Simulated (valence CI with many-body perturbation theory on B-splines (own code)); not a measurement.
## Which ion has this spectrum?

A relativistic CI+MBPT calculation for an atom or ion with 5 electrons gives these levels (Ry):

| J | Parity | E | g |
| --- | --- | --- | --- |
| 1/2 | odd | 0.00 | 0.56 |
| 1/2 | even | 34.60 | 1.93 |
| 3/2 | odd | 456.64 | 1.26 |
| 3/2 | even | 480.92 | 1.58 |
| 5/2 | even | 483.95 | 1.26 |
| 3/2 | even | 492.92 | 0.94 |
| 1/2 | even | 493.11 | 1.28 |
| 3/2 | odd | 528.01 | 1.27 |
| 5/2 | even | 939.12 | 1.39 |
| 1/2 | even | 951.65 | 1.89 |
| 3/2 | even | 951.73 | 1.14 |
| 3/2 | odd | 978.63 | 1.41 |
| 5/2 | odd | 979.90 | 1.12 |
| 1/2 | odd | 986.93 | 0.56 |

The energies are calculated, and their last digits are not significant.

Problem. Which is it?
A. Cf93+
B. Fm95+
C. Lr98+
D. No97+

Solution. B. Fm95+, ground level (2s^2 2p1/2) J=1/2.

Timing: the run behind this needed 2.3 min on one thread of Arm Neoverse V1. The host was shared, so the time is rough.
